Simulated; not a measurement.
All-electron atom: U II in [Rn] 5f3 7s2 (the NIST ground configuration).

Calculated with a radial shooting solver on a logarithmic mesh with Libxc functionals: scalar-relativistic Kohn-Sham, r2SCAN, spin-polarised, spherical densities, finite nucleus; open shells are filled with parallel spins first (spin-orbit coupling, left out, can overturn this in heavy ions); meta-GGA in the generalised Kohn-Sham scheme; Fermi nuclear charge, rms radius 5.8571 fm.

Energy parts (eV):
total: -760954.02
kinetic: 893725.87
electron-nucleus: -1924436.46
Hartree: 282597.28
exchange-correlation: -12840.71

Orbitals (lengths in bohr, moments of r in powers of bohr; r(90%) holds 90 % of the orbital's charge):
1s up: occ. 1; eigenvalue (eV) -116058.2; r(90%) 0.0253
1s down: occ. 1; eigenvalue (eV) -116058.2; r(90%) 0.0253
2s up: occ. 1; eigenvalue (eV) -21743.79; r(90%) 0.0896
2s down: occ. 1; eigenvalue (eV) -21743.80; r(90%) 0.0896
2p up: occ. 3; eigenvalue (eV) -18075.34; r(90%) 0.0874
2p down: occ. 3; eigenvalue (eV) -18075.35; r(90%) 0.0874
3s up: occ. 1; eigenvalue (eV) -5510.712; r(90%) 0.217
3s down: occ. 1; eigenvalue (eV) -5510.340; r(90%) 0.217
3p up: occ. 3; eigenvalue (eV) -4488.469; r(90%) 0.228
3p down: occ. 3; eigenvalue (eV) -4488.084; r(90%) 0.228
3d up: occ. 5; eigenvalue (eV) -3596.618; r(90%) 0.214
3d down: occ. 5; eigenvalue (eV) -3596.330; r(90%) 0.214
4s up: occ. 1; eigenvalue (eV) -1418.472; r(90%) 0.457
4s down: occ. 1; eigenvalue (eV) -1418.287; r(90%) 0.458
4p up: occ. 3; eigenvalue (eV) -1083.257; r(90%) 0.497
4p down: occ. 3; eigenvalue (eV) -1083.130; r(90%) 0.497
4d up: occ. 5; eigenvalue (eV) -743.2611; r(90%) 0.529
4d down: occ. 5; eigenvalue (eV) -743.1099; r(90%) 0.529
4f up: occ. 7; eigenvalue (eV) -383.5412; r(90%) 0.550
4f down: occ. 7; eigenvalue (eV) -383.2259; r(90%) 0.549
5s up: occ. 1; eigenvalue (eV) -322.3182; r(90%) 0.945
5s down: occ. 1; eigenvalue (eV) -321.2107; r(90%) 0.943
5p up: occ. 3; eigenvalue (eV) -219.2777; r(90%) 1.07
5p down: occ. 3; eigenvalue (eV) -217.6801; r(90%) 1.07
5d up: occ. 5; eigenvalue (eV) -109.2399; r(90%) 1.29
5d down: occ. 5; eigenvalue (eV) -107.1327; r(90%) 1.29
5f up: occ. 3; eigenvalue (eV) -11.3525; r(90%) 2.33
5f down: occ. 0; eigenvalue (eV) -9.1381; r(90%) 2.44
6s up: occ. 1; eigenvalue (eV) -57.2824; r(90%) 2.09
6s down: occ. 1; eigenvalue (eV) -55.2906; r(90%) 2.11
6p up: occ. 3; eigenvalue (eV) -31.9739; r(90%) 2.58
6p down: occ. 3; eigenvalue (eV) -30.5081; r(90%) 2.62
7s up: occ. 1; eigenvalue (eV) -10.0921; r(90%) 5.27
7s down: occ. 1; eigenvalue (eV) -9.7319; r(90%) 5.43

The highest occupied level is 7s down at -9.732 eV. Spin moment in Bohr magnetons: 3.

The run behind this needed 0.3 s on one thread (processor not recorded).
